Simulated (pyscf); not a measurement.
Hydrogen shift: H₂Si=SiH–SiH₃ → :HSi–SiH₂–SiH₃ [singlet]

Gas phase, singlet surface, charge 0. Bonds broken: Si3–H8. Bonds formed: Si2–H8. Optimised with ωB97X-D3(BJ)/def2-SVP in PySCF. Correlated levels are frozen-core, on RHF or UHF. ΔMP2 is the change of the MP2 total energy from the triple- to the quadruple-zeta basis.

Transition state (Å):

```xyz
9

Si    -1.1909     0.8831    -1.2264
Si    -0.6426    -0.5863     0.5178
Si     0.2575    -0.2999     2.5169
H     -2.5998     0.6505    -1.6624
H     -0.2735     0.6105    -2.3720
H     -1.0247     2.2914    -0.7713
H     -0.9664    -1.9708     0.0441
H      1.1357    -1.2943     1.7042
H      0.8611     1.0025     2.0173
```

One imaginary mode, 574i cm⁻¹; descent along it reached the two sides named, in the forms told below.

```
bond    change  reactant side (Å)  saddle  product side
------  ------  -----------------  ------  ------------
Si3–H8  breaks              1.484   1.556         1.871
Si2–H8   forms                3.2   2.252         1.620
```

Electronic energies relative to the reactant's lowest minimum found (eV):

| level | barrier | reaction energy | reverse barrier |
|---|---|---|---|
| ωB97X-D3(BJ)/def2-TZVP | 0.79 | +0.02 | 0.76 |
| PBE/def2-TZVP | 0.56 | -0.03 | 0.59 |
| r²SCAN/def2-TZVP | 0.68 | +0.05 | 0.64 |
| B3LYP-D3(BJ)/def2-TZVP | 0.68 | +0.12 | 0.56 |
| PBE0-D3(BJ)/def2-TZVP | 0.67 | -0.02 | 0.70 |
| M06-2X/def2-TZVP | 0.67 | -0.04 | 0.71 |
| ωB97M-D3(BJ)/def2-TZVP | 0.66 | -0.04 | 0.70 |
| HF/def2-TZVP | 0.97 | +0.34 | 0.63 |
| MP2/def2-QZVPP | 0.83 | +0.11 | 0.72 |
| CCSD/def2-TZVPP | 0.81 | +0.14 | 0.67 |
| CCSD(T)/def2-TZVPP | 0.78 | +0.13 | 0.65 |
| CCSD(T)/def2-TZVPP + ΔMP2(QZVPP) | 0.78 | +0.12 | 0.66 |

With CCSD(T)/def2-TZVPP + ΔMP2(QZVPP) energies and thermal terms (ideal gas, 1 atm, RRHO with modes under 100 cm⁻¹ raised to 100, one conformer, R ln 2 for chiral ones without a mode under 150 cm⁻¹), in eV:

```csv
T (K),ΔH‡,ΔG‡,ΔH,ΔG
298,0.71,0.73,+0.12,+0.18
600,0.69,0.75,+0.10,+0.24
900,0.67,0.79,+0.10,+0.31
1200,0.65,0.83,+0.10,+0.38
```

On the product side the descent ends in a point of other shape or electronic state (no frequency run), 0.41 eV over the lowest minimum found and 0.36 eV under the saddle at ωB97X-D3(BJ)/def2-TZVP. :HSi–SiH₂–SiH₃ [singlet] is closed by a dative Si–Si, H–Si contact. H₂Si=SiH–SiH₃ lies 0.47 eV over its isomer cyclic H₆Si₃ (SMILES [SiH2]1[SiH2][SiH2]1) (electronic energy, ωB97M-D3(BJ)/def2-TZVP). :HSi–SiH₂–SiH₃ [singlet] lies 0.43 eV over its isomer cyclic H₆Si₃ (SMILES [SiH2]1[SiH2][SiH2]1) (electronic energy, ωB97M-D3(BJ)/def2-TZVP). This is the saddle that the search found; another between the same sides may lie lower. The CCSD(T) − MP2 part came from the unnamed code, without density fitting, on the same reference.
